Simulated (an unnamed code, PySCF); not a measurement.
A series of C-H bond dissociation energy values:

A. CF (CH3F) [fluoromethane] → [CH2]F + H atom
B. C=CCCC(C)C → C=CC[CH]C(C)C + H atom
C. C[SiH](C)C [trimethylsilane] → [CH2][SiH](C)C + H atom
D. C=CCCC(C)C -> [CH2]C(C)CCC=C + H atom
E. C[C@H](Cl)CCCl -> [CH2][C@H](Cl)CCCl + H atom

Quantity: bond dissociation energy (enthalpy at 298 K, with B3LYP-D3(BJ) rigid-rotor harmonic-oscillator terms), kcal/mol. Each molecule is optimised on its own at B3LYP-D3(BJ)/def2-TZVP (unnamed code), one conformer each, not searched for the lowest. Frequencies are from the unnamed code or PySCF. Valence correlation only, unless marked. UHF or UKS for open shells. Spin-orbit coupling is left out. Non-relativistic. Basis-set limits of correlation are two-point, X^-3; Hartree-Fock from the larger set. [CCSD(T)-MP2]/basis is that difference in the basis named.

|  | B97M-V/def2-TZVPD (unnamed code) | MP2/cc-pV(T+d)Z (unnamed code) | SCS-MP2/6-31G (unnamed code) | RI-MP2/CBS(cc-pV(T+d)Z,cc-pV(Q+d)Z)+[CCSD(T)-MP2]/cc-pV(T+d)Z (unnamed code) |
|---|---|---|---|---|
| A | 99.5 | 98.9 | 91.1 | 101.9 |
| B | 96.4 | 98.7 | 89.9 | 100.1 |
| C | 99.3 | 100.2 | 90.6 | 101.8 |
| D | 99.7 | 100.7 | 92.0 | 102.3 |
| E | 99.1 | 101.5 | 89.5 | 102.7 |
